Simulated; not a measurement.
Question: Species: the actinium ion Ac24+. Configuration: [Kr] 4d10 4f14 5s2 5p3 (the NIST ground configuration). Method: scalar-relativistic Kohn-Sham, TASK exchange with Perdew-Wang LDA correlation, spin-polarised, spherical densities, finite nucleus; open shells are filled with parallel spins first (spin-orbit coupling, left out, can overturn this in heavy ions); meta-GGA in the generalised Kohn-Sham scheme; Fermi nuclear charge, rms radius 5.6697 fm; computed with a radial shooting solver on a logarithmic mesh with Libxc functionals. Some entries of the table are withheld. Estimate them.

| orbital | occ. | eigenvalue (hartree) | <r> (bohr) | <r^2> (bohr^2) |
|---|---|---|---|---|
| 1s up | 1 | -3959.069 | 0.01434 | 0.0002875 |
| 1s down | 1 | -3959.022 | 0.01434 | 0.0002875 |
| 2s up | 1 | -750.4524 | 0.06022 | 0.004313 |
| 2s down | 1 | -750.4297 | 0.06022 | 0.004313 |
| 2p up | 3 | -634.1076 | 0.05563 | 0.003792 |
| 2p down | 3 | -634.0688 | 0.05563 | 0.003793 |
| 3s up | 1 | -203.7534 | 0.1552 | 0.02760 |
| 3s down | 1 | -203.7304 | 0.1552 | 0.02760 |
| 3p up | 3 | -171.0550 | 0.1587 | 0.02923 |
| 3p down | 3 | -171.0271 | 0.1587 | 0.02923 |
| 3d up | 5 | -141.1187 | 0.1441 | 0.02427 |
| 3d down | 5 | -141.0896 | 0.1441 | 0.02427 |
| 4s up | 1 | -66.54373 | 0.3365 | 0.1277 |
| 4s down | 1 | -66.50172 | 0.3365 | 0.1277 |
| 4p up | 3 | -55.72745 | 0.3601 | 0.1471 |
| 4p down | 3 | -55.68234 | 0.3598 | 0.1469 |
| 4d up | 5 | -44.29349 | 0.3727 | 0.1596 |
| 4d down | 5 | -44.23674 | 0.3719 | 0.1589 |
| 4f up | 7 | -31.98628 | 0.3677 | 0.1576 |
| 4f down | 7 | -31.91372 | 0.3659 | 0.1558 |
| 5s up | 1 | -29.17234 | 0.6671 | 0.4954 |
| 5s down | 1 | -28.71698 | 0.6609 | 0.4871 |
| 5p up | 3 | -25.35710 | (1) | 0.5809 |

Answer: 
(1) 5p up <r> (bohr): 0.7215

The calculation behind this needed 0.23 s (wall time) on one thread (processor not recorded).
